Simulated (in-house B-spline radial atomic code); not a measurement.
Ionisation energies with and without relativity, with size and susceptibility from the Dirac run. Dirac energy differences include first-order Breit, QED and recoil terms. NIST's values go from ground level to ground level; the uncertainty of those that are theory runs from under 0.1 % in few-electron ions to several per cent in heavy many-electron ones. Computed with a radial B-spline atomic code at the basis-set limit: non-relativistic Hartree-Fock and Dirac-Hartree-Fock, averages of the configuration (point nuclei without relativity, finite nuclei with it).

```json
{"ion": "Tl5+", "configuration": "[Xe] 4f14 5d8", "configuration after": "[Xe] 4f14 5d7", "ionisation non-relativistic (eV)": "84.32", "ionisation Dirac Breit and QED (eV)": "82.41", "tabulated value (eV)": "80", "radius at density 0.001 (bohr)": "2.883", "diamagnetic susceptibility (10⁻⁶ cm³/mol)": "-24.409"}
{"ion": "Pb5+", "configuration": "[Xe] 4f14 5d9", "configuration after": "[Xe] 4f14 5d8", "ionisation non-relativistic (eV)": "?", "ionisation Dirac Breit and QED (eV)": "?", "tabulated value (eV)": "?", "radius at density 0.001 (bohr)": "?", "diamagnetic susceptibility (10⁻⁶ cm³/mol)": "?"}
{"ion": "Bi5+", "configuration": "[Xe] 4f14 5d10", "configuration after": "[Xe] 4f14 5d9", "ionisation non-relativistic (eV)": "90.10", "ionisation Dirac Breit and QED (eV)": "88.05", "tabulated value (eV)": "88.4", "radius at density 0.001 (bohr)": "2.819", "diamagnetic susceptibility (10⁻⁶ cm³/mol)": "-24.541"}
{"ion": "Po5+", "configuration": "[Xe] 4f14 5d10 6s1", "configuration after": "[Xe] 4f14 5d10", "ionisation non-relativistic (eV)": "62.05", "ionisation Dirac Breit and QED (eV)": "69.05", "tabulated value (eV)": "69.1", "radius at density 0.001 (bohr)": "3.059", "diamagnetic susceptibility (10⁻⁶ cm³/mol)": "-26.031"}
{"ion": "At5+", "configuration": "[Xe] 4f14 5d10 6s2", "configuration after": "[Xe] 4f14 5d10 6s1", "ionisation non-relativistic (eV)": "64.56", "ionisation Dirac Breit and QED (eV)": "71.84", "tabulated value (eV)": "72", "radius at density 0.001 (bohr)": "3.151", "diamagnetic susceptibility (10⁻⁶ cm³/mol)": "-27.289"}
{"ion": "Rn5+", "configuration": "[Xe] 4f14 5d10 6s2 6p1", "configuration after": "[Xe] 4f14 5d10 6s2", "ionisation non-relativistic (eV)": "58.70", "ionisation Dirac Breit and QED (eV)": "60.41", "tabulated value (eV)": "64", "radius at density 0.001 (bohr)": "3.331", "diamagnetic susceptibility (10⁻⁶ cm³/mol)": "-29.209"}
{"ion": "Fr5+", "configuration": "[Xe] 4f14 5d10 6s2 6p2", "configuration after": "[Xe] 4f14 5d10 6s2 6p1", "ionisation non-relativistic (eV)": "61.64", "ionisation Dirac Breit and QED (eV)": "63.46", "tabulated value (eV)": "67", "radius at density 0.001 (bohr)": "3.395", "diamagnetic susceptibility (10⁻⁶ cm³/mol)": "-30.78"}
{"ion": "Ra5+", "configuration": "[Xe] 4f14 5d10 6s2 6p3", "configuration after": "[Xe] 4f14 5d10 6s2 6p2", "ionisation non-relativistic (eV)": "?", "ionisation Dirac Breit and QED (eV)": "?", "tabulated value (eV)": "?", "radius at density 0.001 (bohr)": "?", "diamagnetic susceptibility (10⁻⁶ cm³/mol)": "?"}
{"ion": "Ac5+", "configuration": "[Xe] 4f14 5d10 6s2 6p4", "configuration after": "[Xe] 4f14 5d10 6s2 6p3", "ionisation non-relativistic (eV)": "67.57", "ionisation Dirac Breit and QED (eV)": "69.65", "tabulated value (eV)": "67", "radius at density 0.001 (bohr)": "3.4", "diamagnetic susceptibility (10⁻⁶ cm³/mol)": "-33.121"}
{"ion": "Th5+", "configuration": "[Xe] 4f14 5d10 6s2 6p5", "configuration after": "[Xe] 4f14 5d10 6s2 6p4", "ionisation non-relativistic (eV)": "70.57", "ionisation Dirac Breit and QED (eV)": "72.80", "tabulated value (eV)": "69.1", "radius at density 0.001 (bohr)": "3.376", "diamagnetic susceptibility (10⁻⁶ cm³/mol)": "-33.981"}
{"ion": "Pa5+", "configuration": "[Xe] 4f14 5d10 6s2 6p6", "configuration after": "[Xe] 4f14 5d10 6s2 6p5", "ionisation non-relativistic (eV)": "73.60", "ionisation Dirac Breit and QED (eV)": "75.98", "tabulated value (eV)": "72", "radius at density 0.001 (bohr)": "3.346", "diamagnetic susceptibility (10⁻⁶ cm³/mol)": "-34.678"}
{"ion": "U5+", "configuration": "[Rn] 5f1", "configuration after": "[Xe] 4f14 5d10 6s2 6p6", "ionisation non-relativistic (eV)": "?", "ionisation Dirac Breit and QED (eV)": "?", "tabulated value (eV)": "?", "radius at density 0.001 (bohr)": "?", "diamagnetic susceptibility (10⁻⁶ cm³/mol)": "?"}
{"ion": "Np5+", "configuration": "[Rn] 5f2", "configuration after": "[Rn] 5f1", "ionisation non-relativistic (eV)": "71.83", "ionisation Dirac Breit and QED (eV)": "62.84", "tabulated value (eV)": "65", "radius at density 0.001 (bohr)": "3.273", "diamagnetic susceptibility (10⁻⁶ cm³/mol)": "-34.525"}
```

(1) Fill in the row of Pb5+.

(2) Fill in the row of Ra5+.

(3) Fill in the row of U5+.

Answers

(1) ionisation non-relativistic (eV): 87.20; ionisation Dirac Breit and QED (eV): 85.22; tabulated value (eV): 82.9; radius at density 0.001 (bohr): 2.851; diamagnetic susceptibility (10⁻⁶ cm³/mol): -24.496.

(2) ionisation non-relativistic (eV): 64.59; ionisation Dirac Breit and QED (eV): 66.54; tabulated value (eV): 64; radius at density 0.001 (bohr): 3.41; diamagnetic susceptibility (10⁻⁶ cm³/mol): -32.067.

(3) ionisation non-relativistic (eV): 69.40; ionisation Dirac Breit and QED (eV): 60.73; tabulated value (eV): 62; radius at density 0.001 (bohr): 3.309; diamagnetic susceptibility (10⁻⁶ cm³/mol): -34.639.

Run times: 52 timed runs behind this took 0.07 to 2.6 s of wall time each (median 0.66 s), on one thread (processor not recorded).
